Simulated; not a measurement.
`NCN[SiH2]N` + `B[TeH]` → `B[Te][SiH2]N` + `NCN`  (ligand exchange at the Si–N bond)

Program: an electronic-structure code. Geometries: PBE0-D4/def2-TZVP. ΔE: electronic, gas phase. CCSD(T)/CBS is the MP2 limit (def2-TZVPP, def2-QZVPP) plus CCSD(T) − MP2 in def2-TZVPP, frozen cores. Functionals use def2-TZVPP. B3LYP here is the variant with VWN-RPA as its local correlation; programs differ in this. def2 core potentials past Kr. For Te outer-core shells are correlated without core-valence functions, which leaves a few kJ/mol of doubt a bond. Each species was taken in one conformer, which may not be the lowest.

(1) Is it downhill or uphill in electronic energy at CCSD(T)/CBS, and by how much? (Estimate.)

(2) What do these levels give: PBE0-D4, ωB97M-V, r2SCAN, B3LYP, MP2/def2-TZVPP, SCS-MP2/def2-TZVPP, CCSD/def2-TZVPP, CCSD(T)/def2-TZVPP, HF/def2-QZVPP, MP2/def2-QZVPP, MP2/CBS(def2), CCSD/CBS(def2)? (Best estimate.)

Largest T1 diagnostic among the species: 0.015.

## Answers

(1) Computed: Nearly level: ΔE = +0.5 kcal/mol.

(2) The program gave: PBE0-D4 -1.1, ωB97M-V 1.8, r2SCAN 0.1, B3LYP 1.8, MP2/def2-TZVPP 0.3, SCS-MP2/def2-TZVPP 1.5, CCSD/def2-TZVPP 2.3, CCSD(T)/def2-TZVPP 1.7, HF/def2-QZVPP 3.8, MP2/def2-QZVPP -0.2, MP2/CBS(def2) -0.8, CCSD/CBS(def2) 1.2 kcal/mol.

In def2-TZVPP, CCSD(T) changes the Hartree–Fock value by −1.9 kcal/mol (the triples alone add −0.7 kcal/mol) and MP2 changes it by −3.2 kcal/mol.

Wall-clock times of runs on species here (5 to 14 atoms): PBE0-D4/def2-TZVPP single point (4 runs), 1.1 to 3 s each on 2 to 4 threads; CCSD(T)/def2-QZVPP single point, 7.5 min on 2 threads. They ran on Arm Neoverse V1 or Arm Neoverse V2. The hosts were shared, so the times are rough. The program was a development build.
